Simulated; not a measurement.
Species: H$_{5}$Si$_{2}$O, charge 0, doublet. H5Si2O (SMILES [O][SiH2][SiH3], doublet).
B3LYP-D3(BJ)/def2-TZVP minimum from the program:
```
Si
H 1 1.4745
H 1 1.4746 2 112.41
H 1 1.4877 2 110.11 3 -123.17
Si 1 2.4208 2 108.54 4 -116.87
O 5 1.5950 1 83.79 2 -60.86
H 5 1.4844 6 118.95 1 -110.32
H 5 1.4844 7 110.33 6 142.63
```
Charge 0, spin multiplicity 2.

Total energies in cc-pV(D+d)Z, 19 correlated electrons, 11 frozen orbitals. Radicals and triplets start from unrestricted determinants; spin-orbit coupling is neglected. Cores are frozen in correlated methods. No relativity.

```json
[
 {"method": "HF", "program": "unnamed code", "energy (Eh)": "-655.61149", "minus CCSDT(Q) (mEh)": "427.43"},
 {"method": "MP2", "program": "unnamed code", "energy (Eh)": "-655.96442", "minus CCSDT(Q) (mEh)": "74.50"},
 {"method": "CCSD", "program": "unnamed code", "energy (Eh)": "-656.02517", "minus CCSDT(Q) (mEh)": "13.75"},
 {"method": "CCSD(T)", "program": "unnamed code", "energy (Eh)": "-656.03594", "minus CCSDT(Q) (mEh)": "2.98"},
 {"method": "CCSDT(Q)", "program": "unnamed code", "energy (Eh)": "-656.03892", "minus CCSDT(Q) (mEh)": "0.00"}
]
```

Rough core times of the program's runs on a shared machine: CCSD(T) 40 s, CCSDT(Q) 90 min.
